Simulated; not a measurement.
# 1,2-elimination

Start structure (GeNH$_{5}$O, closed shell), relaxed at PBE0-D4/def2-TZVP:

```xyz
8
angstrom
Ge -0.2234 0.5556 0.2577
O 0.0918 1.0131 -1.4424
N 0.4279 -1.0830 0.7356
H -0.0877 -1.8815 0.3960
H 0.5242 1.6327 1.0446
H -1.7417 0.5050 0.5019
H -0.4059 0.4855 -2.0702
H 1.4147 -1.2272 0.5768
```

The step: GeNH₅O ([NH2][GeH2][OH]) → GeNH₃ ([NH][GeH2]) + H₂O; bonds formed: O2–H4; bonds broken: Ge1–O2, N3–H4. Program: an electronic-structure code. Basis: def2-TZVPP and def2-QZVPP. Cores are frozen in the correlated methods. Filled d shells of the heavier atoms are correlated. The def2 sets are not built for correlating such inner shells, so the correlated values are less sure here. Extrapolation: Hartree–Fock as exp(−7.88 √X), correlation as X^−2.97. Energies below are by CCSD(T) at an estimated basis limit (MP2 extrapolated from triple and quadruple zeta, plus CCSD(T) − MP2 in triple zeta).

Question: What are the electronic barrier and the energy of the step, from the start structure to the end structure? (Judge from chemistry; the value comes from the calculation.)

Answer: The calculation gives: Barrier 56.93 kcal/mol; step energy 53.48 kcal/mol (uphill); reverse barrier, their difference, 3.45 kcal/mol. Barrier and step energy count from the start structure, the reverse barrier from the end structure.

The saddle point: One imaginary mode of 513i cm⁻¹.
| pair | start (Å) | saddle (Å) | end (Å) |
| --- | --- | --- | --- |
| O2–H4 | 3.43 | 1.07 | 0.98 |
| Ge1–O2 | 1.79 | 2.06 | 2.31 |
| N3–H4 | 1.01 | 1.62 | 2.35 |

Zero-point energy (harmonic, PBE0-D4): ZPE is 34.77 kcal/mol at the start and 32.29 kcal/mol at the saddle, so the barrier goes from 56.93 to 54.45 kcal/mol.

First-order rate constant out of the start structure at 898 K by transition-state theory, with harmonic vibrational free energies alone and no tunnelling: ΔA‡ = 57.83 kcal/mol, so k = (kB T/h) exp(−ΔA‡/kB T) ≈ 10^-1 s⁻¹ (an order of magnitude at best: rotation, the number of equivalent paths and anharmonicity are left out).

No T1 diagnostic of these runs exceeds 0.018.

Labels in which every atom is bracketed show which atoms are joined, not bond orders.

For scale, one of the runs: CCSD(T)/def2-TZVPP, 180 basis functions, launched by `dft run in.yaml --threads 4 --pin off --events-out ev --progress --plain --max-ram 9574MiB`. Hardware: 4 CPU threads of an Intel Xeon, shared host. Wall time 100 s; peak host memory 1.8 GiB.
